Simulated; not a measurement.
Task: Species: the nobelium ion No1.25+. Configuration: [Rn] 5f14 7s(up 0.5, down 0.25) (fractional occupations, a model configuration). All-electron calculation, scalar-relativistic Kohn-Sham, PBE, spin-polarised, spherical densities, finite nucleus; Fermi nuclear charge, rms radius 5.9 fm (estimated from 0.836 A^(1/3) + 0.57 fm). Program: a radial shooting solver on a logarithmic mesh with Libxc functionals. Some entries of the table are withheld. Estimate them.

| orbital | occ. | eigenvalue (Ry) | <r^2> (bohr^2) | r(max) (bohr) |
|---|---|---|---|---|
| 1s up | 1 | -11020.90 | 0.0001927 | 0.006633 |
| 1s down | 1 | -11020.90 | 0.0001927 | 0.006633 |
| 2s up | 1 | -2147.738 | 0.002838 | 0.04084 |
| 2s down | 1 | -2147.738 | 0.002838 | 0.04084 |
| 2p up | 3 | -1709.948 | 0.002706 | 0.03612 |
| 2p down | 3 | -1709.948 | 0.002706 | 0.03612 |
| 3s down | 1 | -559.7656 | 0.01824 | 0.1166 |
| 3s up | 1 | -559.7656 | 0.01824 | 0.1166 |
| 3p down | 3 | -440.9968 | 0.02052 | 0.1221 |
| 3p up | 3 | -440.9967 | 0.02052 | 0.1221 |
| 3d up | 5 | -354.0009 | 0.01727 | 0.1004 |
| 3d down | 5 | -354.0009 | 0.01727 | 0.1004 |
| 4s up | 1 | -151.0396 | 0.08242 | 0.2585 |
| 4s down | 1 | -151.0396 | 0.08242 | 0.2585 |
| 4p up | 3 | -112.4187 | 0.09938 | 0.2815 |
| 4p down | 3 | -112.4186 | 0.09938 | 0.2815 |
| 4d up | 5 | -79.25893 | 0.1073 | 0.2839 |
| 4d down | 5 | -79.25883 | 0.1073 | 0.2839 |
| 4f up | 7 | -46.15843 | 0.1005 | 0.2421 |
| 4f down | 7 | -46.15837 | 0.1005 | 0.2421 |
| 5s down | 1 | -35.33979 | 0.3328 | 0.5236 |
| 5s up | 1 | -35.33975 | 0.3328 | 0.5236 |
| 5p down | 3 | -22.88415 | 0.4332 | 0.5884 |
| 5p up | 3 | -22.88408 | 0.4332 | 0.5884 |
| 5d up | 5 | -11.42975 | 0.5824 | 0.6544 |
| 5d down | 5 | -11.42973 | 0.5824 | 0.6544 |
| 6s up | 1 | -5.34003 | 1.629 | 1.097 |
| 6s down | 1 | -5.33914 | 1.628 | 1.097 |
| 6p up | 3 | -2.54505 | (1) | 1.352 |
| 6p down | 3 | -2.54170 | (2) | 1.352 |
| 5f up | 7 | -1.08616 | 1.379 | 0.7846 |
| 5f down | 7 | -1.08512 | 1.374 | 0.7846 |
| 7s up | 0.5 | -0.83729 | 12.58 | 2.902 |
| 7s down | 0.25 | -0.82391 | 12.57 | 2.904 |

Result: 
(1) 6p up <r^2> (bohr^2): 2.750
(2) 6p down <r^2> (bohr^2): 2.742

The calculation behind this took 0.48 s on one thread (processor not recorded).
